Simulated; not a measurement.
The numbers below are computed, except where a source is named.
Dispersion coefficients C6 (hartree bohr^6) between ground-configuration atoms and ions, from the Casimir-Polder integral (3/pi) of alpha_A(iw) alpha_B(iw). Code: a radial shooting solver on a logarithmic mesh with Libxc functionals. Model: scalar-relativistic Kohn-Sham, LDA (Slater exchange, VWN5 correlation), spin-polarised, spherical densities, finite nucleus; open shells are filled with parallel spins first (spin-orbit coupling, left out, can overturn this in heavy ions); Fermi nuclear charge, rms radius of each element as measured or else 0.836 A^(1/3) + 0.57 fm. Response by self-consistent Sternheimer equations with the Hartree and adiabatic LDA kernel, the relativistic mass of each level held fixed and spin-orbit coupling left out. For heavy and open-shell atoms this level of theory can miss by tens of per cent.

C6       Bh    Bh+   Bh2+   Bh3+   Bh4+   Bh5+   Bh6+
Bh    663.6
Bh+   468.8  337.0
Bh2+  323.5  236.0  167.6
Bh3+  204.8  152.5  110.6  75.15
Bh4+  150.7  113.7  83.59  57.91  45.19
Bh5+  113.1  86.41  64.31  45.35  35.80  28.66
Bh6+  86.20  66.57  50.14  35.95  28.69  23.20  18.96

Static polarisabilities (bohr^3): Bh ([Rn] 5f14 6d5 7s2) 51.91, Bh+ ([Rn] 5f14 6d4 7s2) 31.19, Bh2+ ([Rn] 5f14 6d4 7s1) 19.39, Bh3+ ([Rn] 5f14 6d4) 10.62, Bh4+ ([Rn] 5f14 6d3) 7.087, Bh5+ ([Rn] 5f14 6d2) 4.898, Bh6+ ([Rn] 5f14 6d1) 3.468. The combination rule 2 Ca Cb / ((alpha_b/alpha_a) Ca + (alpha_a/alpha_b) Cb) gives 103.8 for Bh5+-Bh, against 113.1 from the integral.

Time and hardware: 7 timed runs behind this took 4 to 4.5 s of wall time each (median 4 s), on one thread (processor not recorded).
